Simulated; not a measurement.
Cf78+, configuration [Ar] 3d2 (the NIST ground configuration).

Calculated with a radial shooting solver on a logarithmic mesh with Libxc functionals: scalar-relativistic Kohn-Sham, r2SCAN, spin-polarised, spherical densities, finite nucleus; open shells are filled with parallel spins first (spin-orbit coupling, left out, can overturn this in heavy ions); meta-GGA in the generalised Kohn-Sham scheme; Fermi nuclear charge, rms radius 5.84 fm (estimated from 0.836 A^(1/3) + 0.57 fm).

Energy parts (eV):
total: -693382.33
kinetic: 874699.24
electron-nucleus: -1627121.49
Hartree: 66542.15
exchange-correlation: -7502.23

Orbitals (lengths in bohr, moments of r in powers of bohr; r(90%) holds 90 % of the orbital's charge):
| orbital | occ. | eigenvalue (eV) | <r> | <r^2> | r(90%) |
|---|---|---|---|---|---|
| 1s up | 1 | -142415.6 | 0.01239 | 0.0002179 | 0.0231 |
| 1s down | 1 | -142415.6 | 0.01239 | 0.0002179 | 0.0231 |
| 2s up | 1 | -32652.01 | 0.05167 | 0.003185 | 0.0809 |
| 2s down | 1 | -32632.74 | 0.05164 | 0.003182 | 0.0808 |
| 2p up | 3 | -27746.46 | 0.04894 | 0.002936 | 0.0801 |
| 2p down | 3 | -27729.45 | 0.04891 | 0.002932 | 0.0800 |
| 3s up | 1 | -12631.91 | 0.1282 | 0.01881 | 0.188 |
| 3s down | 1 | -12606.91 | 0.1284 | 0.01885 | 0.188 |
| 3p up | 3 | -11236.37 | 0.1315 | 0.02005 | 0.196 |
| 3p down | 3 | -11212.31 | 0.1317 | 0.02009 | 0.196 |
| 3d up | 2 | -10303.49 | 0.1182 | 0.01612 | 0.180 |
| 3d down | 0 | -10272.12 | 0.1183 | 0.01617 | 0.181 |
| 4s up | 0 | -6516.395 | 0.2448 | 0.06758 | 0.346 |
| 4s down | 0 | -6500.130 | 0.2449 | 0.06767 | 0.347 |
| 4p up | 0 | -5967.250 | 0.2548 | 0.07375 | 0.363 |
| 4p down | 0 | -5950.270 | 0.2550 | 0.07391 | 0.364 |

The highest occupied level is 3d up at -10303.5 eV. The density falls to 0.001 e/bohr^3 at r = 0.44 bohr. For comparison, the ionisation energy in NIST's Atomic Spectra Database is 10550 eV (theoretical). In exact Kohn-Sham theory the highest level is minus the ionisation energy, but local and semilocal functionals leave it too shallow, through self-interaction and a potential that decays too fast; potentials with the right tail come closer.

The run behind this took 0.12 s (wall time) on one thread (processor not recorded).
